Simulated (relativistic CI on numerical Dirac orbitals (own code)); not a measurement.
Computed by Dirac-Coulomb-Breit CI, separate exchange-only KLI orbitals for each configuration, QED by a radiative potential, unscaled Slater integrals (own radial code, finite nucleus).

The strongest absorption lines from the ground level of an ion, among the configurations computed and to levels below about 1550 eV (vacuum wavelength in nm, gf): 1.3200 (2), 1.3233 (2.5), 1.3259 (3.7), 1.4759 (0.76), 2.9193 (2.8), 2.9615 (1.4), 3.1441 (0.21), 4.6053 (0.074).

Question: Which ion is it?
A. Db LXXI
B. Es LXV
C. Rg LXXVII
D. Ts LXXXIII

Answer: A. Db LXXI has 35 electrons and the ground level 4s²4p⁵ ²P°3/2; the strongest line goes to 4s²4p⁴4d ²D5/2. The pattern of lines fixes the number of electrons, and along that sequence the line energies rise steadily with the charge (about as its square where n changes within one kind of shell, about linearly where n is kept but much faster in heavy ions where fine structure, which grows about as Z⁴, sets the gap, and irregularly where shells cross), which fixes Z. Configurations outside the model, such as inner-shell arrays, can give stronger lines. At this charge energies of transitions that change n are usually good to better than 1 %, and those within a shell (Δn = 0) to a few per cent.

LS names give the leading component of a level, which can be under half, so a name can repeat, a term be missing and a line seem to break the LS rules.

Run time: the calculation behind this needed 2.5 s (wall time) on one thread of Arm Neoverse N1. The host was shared with other jobs, which can slow a run.
